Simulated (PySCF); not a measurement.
Cl₂FGaH₂O, neutral, multiplicity 1. Atoms are numbered in the order given.

```xyz
7

Ga     0.1926    -0.0373    -0.0665
F      1.6729    -0.9946    -0.2182
Cl    -0.1661     0.8505     1.8738
Cl    -0.5994     0.8511    -1.8489
O     -0.8389    -1.8152     0.2727
H     -1.1768    -1.8168     1.1847
H     -0.1270    -2.4798     0.2370
```

The structure is a stationary point at B3LYP-D3(BJ)/def2-SVP. The structure was generated by enumeration; whether it is a known compound was not checked.

Level of theory: KT2/pcSseg-1 in PySCF.

GIAO shieldings, no solvent; atoms listed in one row are averaged. δ = σ(ref) − σ: ¹⁹F against CFCl3 (σ = 127.1 ppm); ³⁵Cl against HCl (σ = 945.4 ppm); ¹⁷O against H2O (σ = 330.4 ppm); ¹H against TMS (σ = 31.47 ppm), references at their B3LYP-D3(BJ)/def2-TZVP geometries, non-relativistic (without spin–orbit terms, shifts of atoms bonded to Cl or Br come out too high).

Computed chemical shifts:
```tsv
nucleus	atoms	count	δ (ppm)
¹⁹F	F2	1	-168.3
³⁵Cl	Cl3	1	37.5
³⁵Cl	Cl4	1	32.1
¹⁷O	O5	1	65.5
¹H	H7	1	3.60
¹H	H6	1	3.16
```
